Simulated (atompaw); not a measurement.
**Scattering properties, PAW (atompaw) potential for Ar (Z = 18)**

atompaw 4.2.0.5 input, output lines left out:

```
Ar 18
GGA-PBESOL loggrid 1500 logderivrange -6 5 276
3 3 0 0 0 0
3 1 4
0 0 0
c
c
v
c
v
2
1.25 1.15 1.10 0.80
y
-1.5
n
y
1.45
n
y
0.2
y
1.05
n
custom rrkj vanderbiltortho sinc
bessel
1.25
1.25
1.25
1.15
1.10
1.25
```

The phase is arctan(r·u′/u) with u = r·R(r), unwrapped; energies in Ry, scanned from -6 to 5 Ry. A pole is an energy at which the radial function vanishes at the test radius. The pseudo phase is shifted by a multiple of π to meet the all-electron one at the reference energy, and phase errors are pseudo minus all-electron; the curves can meet again beyond the range given. Levels narrower than the energy grid can be missing from the lists of poles.

Q: For each channel, where are the poles, and over which energies does the pseudopotential scatter like the atom?

A:

```csv
channel,radius (bohr),reference energy (Ry),"poles, all-electron","poles, pseudo",unbroken range about the reference energy with phases within 0.05 rad,phase error 1 Ry above the reference energy (rad)
s,1.25,-3.69,4.48,4.43,the whole range,-0.000
p,1.25,-2.60,none,none,the whole range,-0.000
d,1.25,0.20,none,none,the whole range,+0.000
```

Phases in the d channel:

```tsv
E (Ry)	all-electron	pseudo
-6.00	1.176	1.176
-5.52	1.153	1.153
-5.04	1.125	1.125
-4.56	1.091	1.091
-4.08	1.050	1.050
-3.60	0.999	0.999
-3.12	0.934	0.934
-2.64	0.848	0.848
-2.16	0.730	0.730
-1.68	0.567	0.567
-1.20	0.337	0.337
-0.72	0.031	0.031
-0.24	-0.318	-0.319
0.24	-0.639	-0.639
0.72	-0.886	-0.886
1.20	-1.064	-1.064
1.68	-1.191	-1.191
2.16	-1.285	-1.285
2.64	-1.357	-1.357
3.12	-1.413	-1.413
3.60	-1.459	-1.459
4.08	-1.497	-1.497
4.56	-1.530	-1.530
```

Cost: the atompaw run behind this needed 0.4 s on one thread (processor not recorded).
